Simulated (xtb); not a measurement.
C₄H₉Cl₃Sn (SMILES CCC[CH2][Sn]([Cl])([Cl])[Cl]), singlet, at a GFN2-xTB geometry (such geometries of metal compounds can be far from the true shape); GFN2-xTB (xtb).

A correct input:

The xtb input:
```
$ xtb mol.xyz --gfn 2 --chrg 0 --uhf 0 --json

# file mol.xyz
17

C     -4.39186046    -0.36271527    -0.12209630
C     -2.97975254    -0.39734081    -0.68999203
C     -2.18587318    -1.58037032    -0.14581249
C     -0.80115302    -1.68762794    -0.71354593
Sn     0.58388813    -0.00659587    -0.01644072
Cl     0.70422409     1.83088088    -1.47269867
Cl    -0.05877016     0.86869545     2.06551217
Cl     2.80112772    -0.71700956     0.26810920
H     -4.93380889    -1.26925862    -0.38393982
H     -4.93885832     0.48928349    -0.51664614
H     -4.36369763    -0.27910897     0.96171888
H     -2.46428360     0.53153745    -0.42727938
H     -3.02194787    -0.45831259    -1.77969678
H     -2.14983028    -1.52648620     0.94523797
H     -2.70967763    -2.50971708    -0.40169133
H     -0.27435719    -2.58008738    -0.38609232
H     -0.77799848    -1.60336543    -1.79658010
```

It converges to -29.02741 Eh.

Edit:
```diff
-C     -0.80115302    -1.68762794    -0.71354593
+Cc    -0.80115302   -1.68762794   -0.71354593
```

Problem. Predict the outcome of the edited job.

Solution. The element symbol of atom 4 was typed as Cc. The program stops before any SCF cycle: `-1- Error: Cannot map symbol to atomic number`.

Edit:
```diff
-$ xtb mol.xyz --gfn 2 --chrg 0 --uhf 0 --json
+$ xtb mol.xyz --gfn 2 --chrg 0 --uhf 1 --json
```

Problem. Predict the outcome of the edited job.

Solution. --uhf was given the multiplicity, not the number of unpaired electrons. The program accepts it and gives the same energy as the correct input, -29.02741 Eh, so here the slip does no harm.

Edit:
```diff
-C     -0.80115302    -1.68762794    -0.71354593
+C    -0.80115302   -1.68762794
```

Problem. What happens when this is run?

Solution. The z coordinate of atom 4 was lost. The program stops before any SCF cycle: `-1- Error: Could not parse coordinates from xyz file`.

Edit:
```diff
-$ xtb mol.xyz --gfn 2 --chrg 0 --uhf 0 --json
+$ xtb mol.xyz --gfn 2 --json
+# file .CHRG
+1
+
```

Problem. What does the program do after this edit?

Solution. A .CHRG file left from another job sets the charge, as no --chrg was typed. The run ends without an error, but with the wrong result: -28.52306 Eh against -29.02741 Eh for the correct input (316.5 kcal/mol). Signs: gradient norm 0.042 Eh/bohr in place of 0.000 Eh/bohr.
